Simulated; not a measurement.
Ideal-gas functions of `F[C]1=C[NH][Ga]1[Cl]` at 500 K and 1 bar, from a frequency run at PBE0-D4/def2-TZVP.

Molar mass 164.22 g/mol, point group C1 (symmetry number 1), electronic degeneracy 1, moments of inertia 105.284, 405.312, 509.398 u Å². Harmonic wavenumbers (cm⁻¹, unscaled): 83, 105, 273, 325, 356, 391, 489, 539, 627, 699, 878, 1080, 1160, 1228, 1283, 1630, 3158, 3558.

Use S(trans) = R[1.5 ln M + 2.5 ln T − 1.1517]; rotational temperatures θ = 24.2544 K / I; S(rot) = R[ln(√π/σ · √(T³/θAθBθC)) + 1.5]; for each mode x = 1.438777 ν̃/T, S = R[x/(eˣ − 1) − ln(1 − e⁻ˣ)] and H = RT x/(eˣ − 1); 1 cm⁻¹ = 0.0119627 kJ/mol; R = 8.31446 J/(mol·K).

By hand: the entropy, in J/(mol·K).

Translation 183.2. Rotation: θ = 0.2304, 0.0598, 0.0476 K, giving 125.2. Vibration, mode by mode: 20.24, 18.30, 10.53, 9.17, 8.47, 7.76, 6.13, 5.45, 4.45, 3.78, 2.52, 1.59, 1.32, 1.13, 0.99, 0.44, 0.01, 0.00, in all 102.3. Electronic 0.0. Sum 410.7 J/(mol·K).

By hand: H − E and G − E in kJ/mol, counted from the electronic energy.

Zero-point energy ½ × 17862 × 0.0119627 = 106.8; thermal vibration 26.6; translation, rotation and pV give 4 RT = 16.6. H − E = 150.0 kJ/mol, and G − E = 150.0 − 500 × 410.7/1000 = -55.3 kJ/mol.

Vibration gives 25 % of the entropy, 38.5 J/(mol·K) of it from the modes under 150 cm⁻¹: soft modes count most, and the harmonic formula is weakest for them. The sum counts one conformer and one mirror image; others add a mixing term.

Wall times of runs on this molecule (8 atoms): PBE0-D4/def2-TZVP relaxation, 43 s; PBE0-D4/def2-TZVP vibrational analysis, 3 min. They ran on 4 threads of Arm Neoverse V1. The hosts were shared, so the times are rough. The program was a development build.
